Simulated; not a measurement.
`[Cl][AlH][SiH]1CO1` + `SS` → `SS[SiH]1CO1` + `[AlH2][Cl]` at 400 K and 1 bar (cleavage of the Si–Al bond).

Calculated with an electronic-structure code (gas phase, PBE0-D4/def2-TZVP geometries, no zero-point term in ΔE). CCSD(T)/CBS is the MP2 limit (def2-TZVPP, def2-QZVPP) plus CCSD(T) − MP2 in def2-TZVPP, frozen cores. This one scheme is used for every species. One conformer a species, not always the lowest.

| species | CCSD(T)/CBS energy (Eh) | H − E (kJ/mol) | S (J/(mol·K)) |
| --- | --- | --- | --- |
| `[Cl][AlH][SiH]1CO1` | -1106.54327 | 160.1 | 402.7 |
| `SS` | -796.74576 | 65.3 | 266.1 |
| `SS[SiH]1CO1` | -1200.26782 | 166.6 | 383.1 |
| `[AlH2][Cl]` | -703.04476 | 55.2 | 269.1 |

H − E and S are ideal-gas, rigid-rotor, harmonic terms from PBE0-D4/def2-TZVP, for one conformer and one mirror image of each species. 1 Eh = 2625.50 kJ/mol, R = 8.31446 J/(mol·K).

**Question.** By hand: ΔE, ΔH, ΔS and ΔG.

**Answer.** ΔE = (-1200.26782) + (-703.04476) − (-1106.54327) − (-796.74576) = -0.02355 Eh = -61.8 kJ/mol. Δ(H − E) = 166.6 + 55.2 − 160.1 − 65.3 = -3.6, so ΔH = -65.4 kJ/mol. ΔS = 383.1 + 269.1 − 402.7 − 266.1 = -16.6 J/(mol·K). ΔG = -65.4 − 400 × (-16.6)/1000 = -58.8 kJ/mol.

**Question.** By hand: the equilibrium constant, and the temperature at which ΔG would vanish if ΔH and ΔS stayed fixed.

**Answer.** log₁₀ K = −ΔG/(RT ln 10) = 7.7. ΔG = 0 at ΔH/ΔS = 3940 K, far beyond where these terms or the molecules hold.

ΔH outweighs TΔS. A doubt of 5 kJ/mol in ΔE shifts log₁₀ K by 0.7 here. Other conformers and mirror images would add mixing entropy, several J/(mol·K) or more a flexible species. Modes under 60 cm⁻¹, often nearly free rotors, make the harmonic entropy too high. These are equilibria of isolated gas molecules and say nothing of rates. Largest T1 diagnostic: 0.015 (customary marks: 0.02 for closed shells, 0.045 for open ones).

Wall times of runs on species here (4 to 9 atoms): PBE0-D4/def2-TZVPP single point (4 runs), 0.5 to 4.3 s each on 2 to 4 threads; MP2/def2-QZVPP single point (2 runs), 19 to 24 s each on 4 threads; PBE0-D4/def2-TZVP relaxation (4 runs), 1.8 to 59 s each on 2 to 4 threads; PBE0-D4/def2-TZVP vibrational analysis (4 runs), 2.9 s to 2.8 min each on 2 to 4 threads. They ran on Arm Neoverse V1 or Arm Neoverse V2 (where recorded). Some hosts were shared, so the times are rough. The program was a development build.
